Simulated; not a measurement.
A made-up structure of CH$_{3}$Cl$_{2}$Si (charge +1), singlet:

```
atom    x (Å)    y (Å)    z (Å)
 Si1  -0.3355   0.8157  -0.3069
  C2   0.3712  -0.8990   0.2827
 Cl3  -0.6311  -2.1676   0.5567
 Cl4   1.9729  -1.0874   0.5795
  H5  -1.5393   0.4714  -1.0847
  H6  -1.5079  -2.7769   1.3498
  H7   0.7774   1.4422  -1.0424
```

It is relaxed with PBE-D4/def2-SVP and then PBE0-D4/def2-TZVP. Atoms count as bonded within 1.22 times the sum of their covalent radii (H–H: 0.88 Å). The end point is not checked to be a true minimum.

Task: Does its bonding change? (Judge from chemistry; the calculation decides.)

Result: The calculation gives: No: no bond forms or breaks.

Where it ends: The first stage lowers the energy by 1.93 eV in 11 steps. It ends as CH₃Cl₂Si ([SiH2][C]([Cl])[ClH]), total charge +1:
```tsv
atom	x (Å)	y (Å)	z (Å)
Si1	-0.2404	0.5088	-0.5952
C2	0.3484	-0.9189	0.1851
Cl3	-0.7999	-2.2942	0.2420
Cl4	1.8692	-1.2747	0.8083
H5	-1.6423	0.5169	-1.0364
H6	-1.1170	-2.3690	1.5123
H7	0.6896	1.6294	-0.7815
```

Labels in which every atom is bracketed show which atoms are joined, not bond orders.

For scale, one of the runs: PBE0-D4/def2-TZVP relaxation, 160 basis functions, launched by `dft run in.yaml --threads 2 --pin off --events-out ev --progress --plain --max-ram 4352MiB`. Hardware: 2 CPU threads of an Arm Neoverse V2, shared host. Wall time about 33 s.
